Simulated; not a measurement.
Effect of the nuclear size on neutral fermium, [Rn] 5f12 7s2. Calculated with a radial shooting solver on a logarithmic mesh with Libxc functionals: Dirac Kohn-Sham, PBE, spin-unpolarised, spherical densities, finite nucleus; open shells are shared between the two j in proportion to 2j + 1; Fermi nuclear charge, rms radius 5.89 fm. The rms radius is varied about that value; shifts are against it.

| rms radius (fm) | total energy shift (eV) | density at nucleus (e/bohr^3) | 1s1/2 shift (meV) | 2s1/2 shift (meV) | 6s1/2 shift (meV) | 6p1/2 shift (meV) | 7s1/2 shift (meV) | 5f7/2 shift (meV) | 7p1/2 (empty) shift (meV) |
|---|---|---|---|---|---|---|---|---|---|
| 5.2143 | -172 | 1.324e+07 | -64600 | -11900 | -40.3 | -0.273 | -1.61 | 5.71 | 1.16 |
| 5.6733 | -54.9 | 1.249e+07 | -20700 | -3810 | -12.9 | -0.090 | -0.514 | 1.83 | 0.372 |
| 5.8852 | 0 | 1.218e+07 | 0.000 | 0.000 | 0.000 | 0.000 | 0.000 | 0.000 | 0.000 |
| 6.4325 | 145 | 1.145e+07 | 54500 | 10000 | 33.9 | 0.248 | 1.35 | -4.81 | -0.978 |
| 6.9328 | 280 | 1.087e+07 | 106000 | 19400 | 65.6 | 0.494 | 2.62 | -9.32 | -1.89 |

Slopes of the eigenvalues against <r^2> in GHz/fm^2, as finite differences over the two radii next to the reference (eigenvalue slopes, not the field-shift constants of lines): 1s1/2 1980000, 2s1/2 364000, 6s1/2 1230, 6p1/2 8.88, 7s1/2 49.1, 5f7/2 -175, 7p1/2 (empty) -35.5.

Cost: 5 timed runs behind this needed 0.17 to 0.18 s of wall time each (median 0.18 s), on one thread (processor not recorded).
